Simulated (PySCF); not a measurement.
This PySCF input asks for the NMR shieldings of SMILES C=C[Si@](O)(C=O)[SiH2]SC, C₄H₁₀O₂SSi₂; the geometry comes from GFN2-xTB.

```python
import basis_set_exchange as bse
import numpy as np
from pyscf import gto, dft
from pyscf.prop import nmr

atoms = """
C    -2.062113    2.667094   -0.350802
C    -0.885403    2.067837   -0.237181
Si   -0.554461    0.566239    0.863631
O    -1.870234    0.055690    1.672044
C     0.714025    1.195475    2.168323
O     0.419025    1.257915    3.337950
Si    0.045329   -1.365872   -0.219301
S     1.839940   -0.968457   -1.335888
C     2.082515   -2.600364   -2.093248
H    -2.921325    2.331032    0.207300
H    -2.223463    3.513307   -1.000782
H    -0.057159    2.438666   -0.828684
H    -2.128056    0.463244    2.497364
H     1.728237    1.502886    1.845093
H    -0.922337   -1.858598   -1.207767
H     0.372048   -2.530022    0.616404
H     1.229675   -2.837938   -2.720735
H     2.200189   -3.347606   -1.315175
H     2.983765   -2.541277   -2.693712
"""
names = dict.fromkeys(["C", "Si", "O", "S", "H"], "pcSseg-1")
basis = {el: gto.basis.parse(bse.get_basis(n, elements=[el], fmt="nwchem")) for el, n in names.items()}
mol = gto.M(atom=atoms, basis=basis, charge=0, verbose=0)
mf = dft.RKS(mol, xc="PBE0")
mf.grids.level = 2
mf.grids.alignment = dft.numint.BLKSIZE   # the property module wants whole blocks of grid points
mf.conv_tol = 1e-9
mf.kernel()

calc = nmr.RKS(mf)   # GIAO
C = mf.mo_coeff
Co = C[:, mf.mo_occ > 0]
resp = mf.gen_response(singlet=True, hermi=2)
def vind(x):   # induced exchange potential for any number of trial vectors
    d = np.einsum("pi,xij,qj->xpq", C, 2 * x.reshape(-1, C.shape[1], Co.shape[1]), Co, optimize=True)
    return np.einsum("xpq,pi,qj->xij", resp(d - d.transpose(0, 2, 1)), C, Co, optimize=True).ravel()
mo1, _ = nmr.rhf.solve_mo1(calc, with_cphf=vind)
sigma = calc.kernel(mo1)
for i, s in enumerate(sigma):   # ppm
    w = np.linalg.eigvalsh((s + s.T) / 2)
    print("%2d %-2s iso %8.1f  s11 %8.1f  s22 %8.1f  s33 %8.1f" % (i, mol.atom_pure_symbol(i), w.mean(), *w))
```

Q: What does it print?

A: 
```
 0 C  iso     42.5  s11    -86.3  s22     39.1  s33    174.8
 1 C  iso     47.2  s11    -65.0  s22     39.6  s33    166.8
 2 Si iso    375.8  s11    309.1  s22    374.2  s33    444.1
 3 O  iso    330.2  s11    289.3  s22    342.5  s33    358.7
 4 C  iso    -61.3  s11   -190.0  s22    -87.8  s33     93.9
 5 O  iso   -574.4  s11  -1614.0  s22   -536.8  s33    427.5
 6 Si iso    401.1  s11    349.4  s22    382.1  s33    471.8
 7 S  iso    738.1  s11    635.5  s22    649.4  s33    929.3
 8 C  iso    167.7  s11    155.0  s22    158.1  s33    190.0
 9 H  iso     25.4  s11     21.5  s22     24.6  s33     30.3
10 H  iso     25.1  s11     21.7  s22     24.6  s33     28.9
11 H  iso     25.3  s11     22.8  s22     24.5  s33     28.6
12 H  iso     29.5  s11     20.5  s22     23.1  s33     45.0
13 H  iso     19.6  s11     13.4  s22     21.0  s33     24.3
14 H  iso     27.0  s11     23.5  s22     25.8  s33     31.8
15 H  iso     27.1  s11     23.1  s22     25.8  s33     32.4
16 H  iso     29.7  s11     24.3  s22     27.6  s33     37.2
17 H  iso     29.7  s11     24.3  s22     27.5  s33     37.3
18 H  iso     29.4  s11     23.4  s22     26.5  s33     38.4
```

These numbers come from an equivalent density-fitted implementation of the same equations, which agrees with the script to about 0.01 ppm for H and up to a few tenths of a ppm for heavy atoms, so last digits may differ.

Q: Turn these shieldings into chemical shifts. δ = σ(ref) − σ, references computed at the same level: TMS for $^{13}$C (σ = 186.93 ppm), $^{29}$Si (σ = 349.16 ppm), $^{1}$H (σ = 31.72 ppm); H2O for $^{17}$O (σ = 336.08 ppm); $^{33}$S (σ = 503.73 ppm) against CS2.

A: Averaging equivalent atoms: C 4: 248.2; C 0: 144.4; C 1: 139.8; C 8: 19.2; Si 2: -26.7; Si 6: -51.9; O 5: 910.5; O 3: 5.9; S 7: -234; H 13: 12.13; H 10: 6.65; H 11: 6.43; H 9: 6.28; H 14: 4.67; H 15: 4.62; H 12: 2.21; H 16/17/18: 2.12 ppm. Unscaled 17O shifts of doubly bonded oxygen tend to come out too high, by tens of ppm or more. Experimental scales use liquid or dissolved standards, which lie at an offset from isolated H2O (liquid H2O: subtract about 36 ppm).

Size and cost of the density-fitted run: 224 basis functions, 58 s wall time on 1 thread of an Arm Neoverse V1, shared host; peak memory 1 GiB.
